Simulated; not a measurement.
Values are calculated unless marked as measured or tabulated.
As IV, configuration [Ne] 3s2 3p5.5 3d10 4s2 4f0.5 (fractional occupations, a model configuration). Level of theory: scalar-relativistic Kohn-Sham, r2SCAN, spin-unpolarised, spherical densities, finite nucleus; meta-GGA in the generalised Kohn-Sham scheme; Fermi nuclear charge, rms radius 4.0968 fm (a radial shooting solver on a logarithmic mesh with Libxc functionals).

Local quantities along the radius. ELF = 1/(1 + alpha^2) is the electron localisation function; alpha = (tau - tau_W)/tau_unif compares the Pauli kinetic energy density with that of the uniform gas; r v_xc is r times the local exchange-correlation potential (hartree bohr, multiplicative part alone). tau is taken from the large components.

r (bohr),ELF,alpha,r v_xc
0.002353,1.000,0.01869,-0.1145
0.003138,1.000,0.01952,-0.1381
0.004219,1.000,0.02109,-0.1696
0.005672,0.999,0.02376,-0.2096
0.007566,0.999,0.02804,-0.2579
0.01017,0.999,0.03548,-0.3177
0.01357,0.998,0.04845,-0.3853
0.01824,0.994,0.07445,-0.4626
0.02433,0.984,0.1294,-0.5434
0.03271,0.933,0.2679,-0.6320
0.04397,0.716,0.6294,-0.6506
0.05865,0.369,1.306,-0.5497
0.07885,0.310,1.493,-0.6956
0.1052,0.570,0.8692,-0.8862
0.1414,0.783,0.5268,-1.020
0.1886,0.732,0.6051,-1.071
0.2536,0.338,1.399,-0.8415
0.3409,0.300,1.526,-0.8909
0.4547,0.665,0.7101,-1.323
0.6113,0.760,0.5615,-1.346
0.8153,0.600,0.8169,-1.197
1.096,0.259,1.690,-0.8424
1.462,0.231,1.825,-0.8313
1.966,0.518,0.9647,-0.8021
2.643,0.046,4.559,-0.3662
3.525,0.002,21.07,-0.3775
4.739,0.004,16.54,-0.4368
6.321,0.002,20.81,-0.4010
8.498,0.000,54.81,-0.2344
11.33,0.000,347.5,-0.07509

On this mesh the ELF has minima near r = 0.068, 0.29, 1.3 bohr, which separate the shells, and maxima near 0.16 (0.79), 0.61 (0.76), 2.0 (0.52).

Run time: the calculation behind this took 0.11 s (wall time) on one thread (processor not recorded).
